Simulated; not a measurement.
Species: neutral roentgenium. Configuration: [Rn] 5f14 6d10 7s1 (a chosen configuration; the ground configuration is not known).

Method: Dirac Kohn-Sham, PBE, spin-unpolarised, spherical densities, finite nucleus; Fermi nuclear charge, rms radius 6.05 fm (estimated from 0.836 A^(1/3) + 0.57 fm); computed with a radial shooting solver on a logarithmic mesh with Libxc functionals.

Energy parts (eV):
| part | energy |
|---|---|
| total | -1257095.07 |
| kinetic | 1775741.53 |
| electron-nucleus | -3464372.86 |
| Hartree | 450322.10 |
| exchange-correlation | -18785.84 |

Orbitals (lengths in bohr, moments of r in powers of bohr; <r^-3> diverges for s and p1/2; r(90%) holds 90 % of the orbital's charge):
orbital  occ.  eigenvalue (eV)  r(90%)  <r^-3>      <r^2>
1s1/2       2        -186712.0  0.0190       -  0.0001456
2s1/2       2        -37754.80  0.0662       -   0.002070
2p1/2       2        -36794.19  0.0559       -   0.001336
2p3/2       4        -26495.29  0.0735   71560   0.002484
3s1/2       2        -10079.55   0.162       -    0.01367
3p1/2       2        -9603.928   0.154       -    0.01193
3p3/2       4        -7120.267   0.186   19360    0.01790
3d3/2       4        -6367.424   0.165    3507    0.01311
3d5/2       6        -5937.956   0.173    2352    0.01463
4s1/2       2        -2855.482   0.334       -    0.06154
4p1/2       2        -2622.200   0.332       -    0.05968
4p3/2       4        -1917.696   0.391    5652    0.08383
4d3/2       4        -1552.809   0.388   999.4    0.07971
4d5/2       6        -1437.859   0.404   646.1    0.08661
4f5/2       6        -958.7030   0.387   175.2    0.07446
4f7/2       8        -925.0312   0.394   158.9    0.07750
5s1/2       2        -726.9441   0.651       -     0.2392
5p1/2       2        -623.1160   0.667       -     0.2484
5p3/2       4        -423.3692   0.786    1594     0.3461
5d3/2       4        -271.6525   0.849   253.5     0.3929
5d5/2       6        -243.2097   0.886   160.3     0.4280
6s1/2       2        -124.7342    1.34       -      1.016
6p1/2       2         -88.0739    1.46       -      1.172
5f5/2       6         -65.5155    1.09   31.43     0.6101
5f7/2       8         -59.6926    1.12   27.94     0.6410
6p3/2       4         -48.1560    1.82   293.5      1.801
7s1/2       1          -8.3909    3.81       -      7.573
6d3/2       4          -8.1692    2.70   25.98      3.648
6d5/2       6          -5.4457    3.03   14.49      4.511
7p1/2       0          -2.3586    5.57       -      15.02

The highest occupied level is 6d5/2 at -5.446 eV. Summed over all electrons, <r^2> = 78.87 bohr^2, which gives a Langevin (diamagnetic) susceptibility term of -62.5 x 10^-6 cm^3/mol.

The run behind this took 0.33 s of wall time on one thread of Intel Xeon Platinum 8259CL. The host was shared with other jobs, which can slow a run.
